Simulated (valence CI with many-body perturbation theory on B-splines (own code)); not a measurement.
Results of a calculation; reference values are marked as such.
**Bk57+: what the settings do**

Level of theory: valence CI with perturbative core correlation (CI+MBPT): four valence electrons over a frozen Dirac-Fock core [Kr], radial functions for each j: 6 s, 6 p, 5 d, 5 f, 1 g, with the one-electron correlation potential Σ1, the two-electron term Σ2, the three-electron term Σ3, Breit, model QED; selected CI, second order for the rest, scaled by the run's own slope (own B-spline code, finite nucleus).

No measured spectrum was set against this ion. As an estimate, large intervals hold to a few tenths of a per cent, small ones and those within an open d or f shell to about a per cent. The list stops below the first excitations out of the core. Only levels of the ground parity were solved; by the run's estimate the other parity begins above the list, which can be wrong where configurations are misplaced.

The reference run has the lowest level (4d3/2^4) J=0 and an ionisation energy of 3631.44 eV. Its largest variational space holds 8623 state functions.

Levels are named by their leading jj configuration (3d3/2^4 stands for four electrons in 3d with j = 3/2), which in mixed levels can hold well under half, so a name can repeat and another be missing. Letters in brackets count levels of one name in rising energy.

Changed runs:
A. cutoff of virtual states (hartree) 18818 → 207000
B. Breit term on → off
C. size limit of the variational space 10000 → 1500
D. start configuration 4d4 → 4s4 (bad on purpose)

Excitation energies of the reference run in cm⁻¹, and shifts in cm⁻¹:

| Level | Reference | A | B | C |
| --- | --- | --- | --- | --- |
| (4d3/2^3 4d5/2) J=1 | 573422 | +1.3 | +10184 | -11 |
| (4d3/2^3 4d5/2) J=4 | 632381 | +1.3 | +13416 | -51 |
| (4d3/2^3 4d5/2) J=2 | 648526 | +1.3 | +11609 | -65 |
| (4d3/2^3 4d5/2) J=3 | 661839 | +1.3 | +11854 | -47 |
| (4d3/2^2 4d5/2^2) J=2 [a] | 1185390 | +2.5 | +20509 | -28 |
| (4d3/2^2 4d5/2^2) J=0 [a] | 1188140 | +2.5 | +19802 | +1.3 |
| (4d3/2^2 4d5/2^2) J=4 [a] | 1204920 | +2.5 | +23005 | -31 |
| (4d3/2^2 4d5/2^2) J=3 [a] | 1211350 | +2.5 | +21746 | -35 |
| (4d3/2^2 4d5/2^2) J=5 | 1230570 | +2.5 | +24607 | -30 |
| (4d3/2^2 4d5/2^2) J=6 | 1247430 | +2.5 | +26726 | -15 |
| (4d3/2^2 4d5/2^2) J=1 | 1253940 | +2.5 | +21042 | -30 |
| (4d3/2^2 4d5/2^2) J=3 [b] | 1264760 | +2.5 | +22500 | -44 |
| Ionisation energy (eV) | 3631.44 | +0.00026 | +3.56 | +4e-05 |

Run D: It gave no result: a shell was given more electrons than it holds. The program said: "a valence shell holds more than 4l+2 electrons".

Timing: 4 of the runs behind this took 31 to 42 s of wall time each, on one thread of Arm Neoverse V1. The hosts were shared with other jobs.
